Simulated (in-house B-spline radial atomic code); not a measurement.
Orbital energies and mean radii along the 63-electron series, configuration 1s2 2s2 2p6 3s2 3p6 3d10 4s2 4p6 4d10 4f14 5s2 5p1/2(1). The effective charge is n√(-2ε), a non-relativistic measure. Computed with a B-spline radial code for spherical atoms: Dirac-Hartree-Fock, jj configuration that fills j = l - 1/2 first, finite nuclei.

```
  ion   Z  energy of 4p1/2 (Eh)  mean radius of 4p1/2 (bohr)  energy of 4f7/2 (Eh)  mean radius of 4f7/2 (bohr)  effective charge of 4p1/2
Pb19+  82               -44.695                      0.38434               -21.139                      0.43707                     37.819
Bi20+  83               -47.432                      0.37659               -23.007                      0.42517                     38.959
Po21+  84                -50.26                      0.36908                -24.94                      0.41399                     40.104
At22+  85                     ?                            ?                     ?                            ?                          ?
Rn23+  86               -56.191                      0.35472               -29.002                      0.39355                     42.404
Fr24+  87               -59.296                      0.34784                -31.13                      0.38417                      43.56
Ra25+  88                     ?                            ?                     ?                            ?                          ?
Ac26+  89               -65.788                      0.33468               -35.578                      0.36683                     45.883
Th27+  90               -69.179                      0.32838               -37.898                       0.3588                      47.05
Pa28+  91                     ?                            ?                     ?                            ?                          ?
 U29+  92               -76.254                      0.31627               -42.727                      0.34386                     49.398
Np30+  93               -79.942                      0.31046               -45.237                      0.33689                     50.578
Pu31+  94               -83.732                       0.3048               -47.809                      0.33023                     51.763
Am32+  95               -87.625                      0.29928               -50.444                      0.32384                     52.953
Cm33+  96               -91.625                       0.2939               -53.142                      0.31772                     54.148
Bk34+  97               -95.732                      0.28865               -55.902                      0.31185                     55.348
```

Question: Fill in the row of At22+.

Answer: energy of 4p1/2 (Eh): -53.18; mean radius of 4p1/2 (bohr): 0.36179; energy of 4f7/2 (Eh): -26.939; mean radius of 4f7/2 (bohr): 0.40347; effective charge of 4p1/2: 41.252.

Question: Fill in the row of Ra25+.

Answer: energy of 4p1/2 (Eh): -62.494; mean radius of 4p1/2 (bohr): 0.34117; energy of 4f7/2 (Eh): -33.322; mean radius of 4f7/2 (bohr): 0.37527; effective charge of 4p1/2: 44.719.

Question: Fill in the row of Pa28+.

Answer: energy of 4p1/2 (Eh): -72.667; mean radius of 4p1/2 (bohr): 0.32224; energy of 4f7/2 (Eh): -40.281; mean radius of 4f7/2 (bohr): 0.35116; effective charge of 4p1/2: 48.222.

Question: How does the screening of 4p1/2 change?

Answer: Z less the effective charge goes from 44.18 at Z = 82 to 41.65 at Z = 97; as the effective charge is taken from the energy by the non-relativistic formula, relativistic binding enters this too.

Time and hardware: 16 timed runs behind this took 0.62 to 1.2 s of wall time each (median 0.98 s), on one thread (processor not recorded).
